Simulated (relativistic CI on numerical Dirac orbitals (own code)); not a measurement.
## Electric-dipole transitions in Pa⁴¹⁺

Method of calculation: Dirac-Coulomb-Breit CI, KLI orbitals optimised for each configuration, a model potential for QED, unscaled Slater integrals (own radial code, finite nucleus).

Configurations in the expansion (outside the closed core [Ar] 3d10): 4s2 4p6 4d10 4f4, 4s2 4p6 4d9 4f5, 4s2 4p6 4d10 4f3 5s, 4s2 4p5 4d10 4f5, 4s2 4p6 4d10 4f3 5p, 4s2 4p6 4d10 4f2 5s2, 4s 4p6 4d10 4f5, 4s2 4p6 4d10 4f2 5s 5p, 4s2 4p6 4d10 4f3 5d, 4s2 4p6 4d9 4f4 5s, 4s2 4p6 4d10 4f2 5p2, 4s2 4p6 4d10 4f2 5s 5d, 4s2 4p6 4d9 4f3 5s2, 4s2 4p6 4d10 4f3 5f, 4s2 4p6 4d10 4f2 5p 5d, 4s2 4p6 4d10 4f3 5g, 4p6 4d10 4f6, 4s2 4p6 4d10 4f3 6s, 4s2 4p6 4d10 4f3 6p, 4s2 4p6 4d10 4f3 6d. Levels of other configurations are missing.

| λ vac (nm) | Lower | Upper | A (s⁻¹) | E lower (eV) | E upper (eV) |
| --- | --- | --- | --- | --- | --- |
| 3.6663 | 4s2 4p6 4d10 4f4 5I_4 [1] | 4s2 4p6 4d9 4f5 5F°_5 [399] | 2.57e+10 | 0.000 | 338.175 |
| 3.6993 | 4s2 4p6 4d10 4f4 5I_4 [1] | 4s2 4p6 4d9 4f5 3H°_4 [353] | 6.06e+10 | 0.000 | 335.154 |
| 3.7013 | 4s2 4p6 4d10 4f4 5I_4 [1] | 4s2 4p6 4d9 4f5 3H°_4 [348] | 3.04e+11 | 0.000 | 334.974 |
| 3.7050 | 4s2 4p6 4d10 4f4 5I_4 [1] | 4s2 4p6 4d9 4f5 3H°_4 [344] | 3.07e+10 | 0.000 | 334.644 |
| 3.7156 | 4s2 4p6 4d10 4f4 5I_4 [1] | 4s2 4p6 4d9 4f5 5H°_4 [331] | 1.84e+11 | 0.000 | 333.687 |
| 3.7649 | 4s2 4p6 4d10 4f4 3F_2 [2] | 4s2 4p6 4d9 4f5 5F°_1 [357] | 3.95e+11 | 6.028 | 335.343 |
| 3.7805 | 4s2 4p6 4d10 4f4 5I_5 [3] | 4s2 4p6 4d9 4f5 3G°_5 [392] | 5.59e+10 | 9.655 | 337.610 |
| 3.7858 | 4s2 4p6 4d10 4f4 5I_5 [3] | 4s2 4p6 4d9 4f5 3H°_6 [387] | 4.22e+10 | 9.655 | 337.155 |
| 3.8009 | 4s2 4p6 4d10 4f4 5I_4 [1] | 4s2 4p6 4d9 4f5 5F°_3 [240] | 3.88e+10 | 0.000 | 326.193 |
| 3.8044 | 4s2 4p6 4d10 4f4 5I_5 [3] | 4s2 4p6 4d9 4f5 5G°_6 [360] | 3.91e+10 | 9.655 | 335.550 |
| 3.8143 | 4s2 4p6 4d10 4f4 5I_4 [1] | 4s2 4p6 4d9 4f5 5H°_3 [228] | 1.87e+11 | 0.000 | 325.050 |
| 3.8206 | 4s2 4p6 4d10 4f4 5I_5 [3] | 4s2 4p6 4d9 4f5 3H°_4 [336] | 5.10e+10 | 9.655 | 334.167 |
| 3.8220 | 4s2 4p6 4d10 4f4 5I_4 [1] | 4s2 4p6 4d9 4f5 5D°_3 [224] | 5.04e+10 | 0.000 | 324.399 |
| 3.8226 | 4s2 4p6 4d10 4f4 3F_2 [2] | 4s2 4p6 4d9 4f5 5G°_2 [292] | 2.68e+11 | 6.028 | 330.373 |
| 3.8263 | 4s2 4p6 4d10 4f4 5I_5 [3] | 4s2 4p6 4d9 4f5 5H°_4 [331] | 1.49e+11 | 9.655 | 333.687 |
| 3.8289 | 4s2 4p6 4d10 4f4 5I_4 [4] | 4s2 4p6 4d9 4f5 3G°_3 [388] | 7.48e+10 | 13.544 | 337.352 |
| 3.8314 | 4s2 4p6 4d10 4f4 5I_6 [5] | 4s2 4p6 4d9 4f5 3G°_5 [392] | 4.94e+10 | 14.014 | 337.610 |
| 3.8667 | 4s2 4p6 4d10 4f4 5I_5 [3] | 4s2 4p6 4d9 4f5 3H°_6 [291] | 2.77e+10 | 9.655 | 330.303 |
| 3.9340 | 4s2 4p6 4d10 4f4 3K_7 [7] | 4s2 4p6 4d9 4f5 3M°_8 [294] | 3.68e+10 | 15.433 | 330.595 |
| 3.9618 | 4s2 4p6 4d10 4f4 3M_8 [9] | 4s2 4p6 4d9 4f5 3N°_9 [282] | 3.74e+10 | 16.330 | 329.278 |

Terms are leading LS components. Brackets give the number of a level in order of energy, since labels repeat. The list gives strong lines, with weight on those to low levels, without lines whose two gauges differ by over a factor of 2.5, among the lowest 400 of 9864 levels, so that lines to higher ones, which can be the strongest, are missing. Levels whose partners in the same complex of configurations lie outside the list can be far off, and so can their lines. Rates are taken at the computed energies, electric ones in the length gauge.

At this charge energies of transitions that change n are usually good to better than 1 %, and those within a shell (Δn = 0) to a few per cent.

LS names give the leading component of a level, which can be under half, so a name can repeat, a term be missing and a line seem to break the LS rules.

The run behind this took 12 s on one thread (processor not recorded).
